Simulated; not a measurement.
Results of a calculation; reference values are marked as such.
Gd V, configuration [Xe] 4f6.

Level of theory: scalar-relativistic Kohn-Sham, XLYP, spin-unpolarised, spherical densities, finite nucleus; Fermi nuclear charge, rms radius 5.1569 fm (a radial shooting solver on a logarithmic mesh with Libxc functionals).

Energy parts (eV):
part                      energy
total                 -306640.47
kinetic                329245.50
electron-nucleus      -745168.88
Hartree                116047.32
exchange-correlation    -6764.42

Orbitals (lengths in bohr, moments of r in powers of bohr; r(90%) holds 90 % of the orbital's charge):
| orbital | occ. | eigenvalue (eV) | r(90%) | <1/r> | <r> | <r^2> |
|---|---|---|---|---|---|---|
| 1s | 2 | -50150.83 | 0.0396 | 71.65 | 0.02191 | 0.0006548 |
| 2s | 2 | -8319.967 | 0.144 | 16.62 | 0.09328 | 0.01028 |
| 2p | 6 | -7409.865 | 0.134 | 15.52 | 0.08236 | 0.008281 |
| 3s | 2 | -1881.355 | 0.358 | 6.098 | 0.2444 | 0.06825 |
| 3p | 6 | -1599.376 | 0.364 | 5.734 | 0.2430 | 0.06842 |
| 3d | 10 | -1226.824 | 0.345 | 5.440 | 0.2212 | 0.05749 |
| 4s | 2 | -415.8528 | 0.792 | 2.576 | 0.5519 | 0.3436 |
| 4p | 6 | -322.6814 | 0.848 | 2.370 | 0.5836 | 0.3872 |
| 4d | 10 | -193.7077 | 0.948 | 2.093 | 0.6324 | 0.4633 |
| 4f | 6 | -53.4130 | 1.34 | 1.592 | 0.8013 | 0.8080 |
| 5s | 2 | -90.9456 | 1.85 | 1.028 | 1.292 | 1.871 |
| 5p | 6 | -66.9805 | 2.13 | 0.8882 | 1.474 | 2.447 |

The highest occupied level is 4f at -53.413 eV. Summed over all electrons, <r^2> = 32.11 bohr^2, which gives a Langevin (diamagnetic) susceptibility term of -25.4 x 10^-6 cm^3/mol. The density falls to 0.001 e/bohr^3 at r = 3.11 bohr. The electron density at the nucleus is 6.587e+05 e/bohr^3 (large components only).

Run time: the calculation behind this needed 0.15 s (wall time) on one thread (processor not recorded).
